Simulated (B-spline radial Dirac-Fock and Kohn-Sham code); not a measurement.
**Binding energies of Lr³⁶⁺**

System: lawrencium as Lr³⁶⁺, configuration [Kr] 4d10 4f14 5s2 5p5; nuclear rms radius 5.9465 fm (A = 266).

Input of the calculation (task.json; shells as n, l, electrons):

```json
{"items": [{
  "Z": 103,
  "q": 36,
  "cfg": [[1, 0, 2], [2, 0, 2], [2, 1, 6], [3, 0, 2], [3, 1, 6], [3, 2, 10], [4, 0, 2], [4, 1, 6], [4, 2, 10], [4, 3, 14], [5, 0, 2], [5, 1, 5]],
  "A": 266,
  "rrms": 5.9465,
  "do": ["binding"]
}]}
```

Launch: `python xray_run.py task.json out`

These are calculated numbers from an atomic code on a B-spline grid; the model is ΔSCF Dirac-Fock with Breit, self-energy and vacuum polarisation, finite nucleus, configuration average. Correlation and solid-state effects are left out. Energies are counted from the vacuum level. Subshells whose hole state is unreliable or did not converge are left out.

All terms are in eV, carry their sign (relaxation lowers the binding energy) and add up to the binding energy; ⟨r⟩ is the mean radius of the orbital in the initial state.

```
subshell  −ε (Koopmans)  relaxation    Gaunt  retardation      QED  binding energy  ⟨r⟩ (bohr)
      1s       155381.4      -98.31  -797.38        77.90  -385.78        154177.8       0.011
      2s        31525.1      -51.60  -104.26         8.59   -69.06         31308.8       0.047
   2p1/2        30547.5      -58.36  -172.85        14.46    -9.84         30320.9       0.037
   2p3/2        23709.4      -49.59  -101.90        25.90    -9.92         23573.9       0.049
      3s         9189.0      -23.55   -22.44         2.03   -16.12          9129.0       0.123
   3p1/2         8739.8      -25.38   -36.20         2.44    -2.80          8677.9       0.115
   3p3/2         7099.5      -20.92   -20.96         5.58    -2.83          7060.3       0.136
   3d3/2         6411.9      -24.78   -16.25         1.72     0.99          6373.6       0.116
   3d5/2         6106.1      -23.40   -11.71         1.87     0.28          6073.1       0.122
      4s         3350.4       -6.17    -6.15         0.61    -4.53          3334.2       0.264
   4p1/2         3138.1       -6.45    -9.69         0.67    -0.69          3121.9       0.260
   4d3/2         2342.3       -5.25    -3.56         0.36     0.30          2334.1       0.289
   4d5/2         2259.9       -4.77    -2.39         0.42     0.12          2253.3       0.300
   4f5/2         1829.5       -5.85    -0.92         0.01     0.32          1823.0       0.279
   4f7/2         1806.1       -5.58    -0.36         0.02     0.24          1800.4       0.283
      5s         1566.3       -0.76    -2.07         0.21    -1.46          1562.2       0.505
      5p         1367.4       -0.63    -2.19         0.42    -0.23          1364.8       0.567
```

For the deepest level, K (1s), the Breit terms make up -0.467 % of the binding energy, QED -0.250 % and orbital relaxation -0.064 %.

Going to the tabulated ground configuration of the next ion removes an electron from O2,3 (5p), computed at 1364.8 eV. NIST lists 1320 ± 70 eV as the ionisation energy of this species (theoretical), -44.82 eV from the computed value, within the stated uncertainty.
